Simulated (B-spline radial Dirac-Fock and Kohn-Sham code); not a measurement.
# How core holes in Bk decay

System: atomic berkelium in the configuration [Rn] 5f9 7s2.

The run's input, task.json:

```json
{"items": [{
  "Z": 97,
  "q": 0,
  "cfg": [[1, 0, 2], [2, 0, 2], [2, 1, 6], [3, 0, 2], [3, 1, 6], [3, 2, 10], [4, 0, 2], [4, 1, 6], [4, 2, 10], [4, 3, 14], [5, 0, 2], [5, 1, 6], [5, 2, 10], [5, 3, 9], [6, 0, 2], [6, 1, 6], [7, 0, 2]],
  "A": 247,
  "rrms": 5.8153,
  "do": ["binding", "quiet", "decay"],
  "holes": ["K", "L1", "L2", "L3", "M1", "M2", "M3", "M4", "M5", "N1", "N2", "N3", "N4", "N5", "N6", "N7"]
}]}
```

Command: `python xray_run.py task.json out`

Method: a relativistic independent-particle model: LDA orbitals of the hole state, radiative multipoles to third order, Auger rates from the Coulomb interaction with a continuum orbital, Dirac-Fock energies. Computed with a radial B-spline solver.

Partial widths are in eV. Coster-Kronig decay leaves a hole in the same principal shell; its rates are the weakest part of the model, often 1.5 to 2.5 times too large and more for N holes. Holes without an open Auger channel, or with an unreliable SCF state, are not listed.

| hole | radiative | Auger | Coster-Kronig | total | fluorescence yield | lifetime (fs) |
| --- | --- | --- | --- | --- | --- | --- |
| K (1s) | 112 | 2.26 | 0 | 114 | ? | ? |
| L1 (2s) | 3.23 | 2.32 | 11.5 | 17.0 | 0.190 | 0.0387 |
| L2 (2p1/2) | 5.52 | 3.14 | 2.51 | 11.2 | 0.494 | 0.0589 |
| L3 (2p3/2) | 4.58 | 4.87 | 0 | 9.45 | 0.485 | 0.0697 |
| M1 (3s) | 0.161 | 1.78 | 18.2 | 20.2 | 0.00797 | 0.0327 |
| M2 (3p1/2) | 0.171 | 1.87 | 13.5 | 15.6 | 0.0110 | 0.0422 |
| M3 (3p3/2) | 0.193 | 2.73 | 8.69 | 11.6 | 0.0166 | 0.0567 |
| M4 (3d3/2) | 0.260 | 3.77 | 0.386 | 4.41 | 0.0589 | 0.149 |
| M5 (3d5/2) | 0.238 | 4.06 | 0 | 4.29 | 0.0555 | 0.153 |
| N1 (4s) | 0.0103 | 0.539 | 14.8 | 15.4 | 0.000669 | 0.0428 |
| N2 (4p1/2) | 0.0125 | 0.576 | 11.9 | 12.5 | 0.00100 | 0.0526 |
| N3 (4p3/2) | 0.00865 | 0.658 | 8.65 | 9.32 | 0.000929 | 0.0707 |
| N4 (4d3/2) | 0.00590 | 0.790 | 6.02 | 6.82 | 0.000866 | 0.0966 |
| N5 (4d5/2) | 0.00454 | 0.903 | 5.56 | 6.47 | 0.000701 | 0.102 |
| N6 (4f5/2) | 0.000199 | 0.582 | 0.000562 | 0.583 | 0.000341 | 1.13 |
| N7 (4f7/2) | 0.000177 | 0.657 | 0 | 0.657 | 0.000269 | 1.00 |

**Question.** What are the fluorescence yield and the lifetime of the K (1s) hole?

**Answer.** The yield is the radiative width over the total, 0.980, and the lifetime is ħ/Γ = 0.00575 fs. The tabulated yield is 0.972.
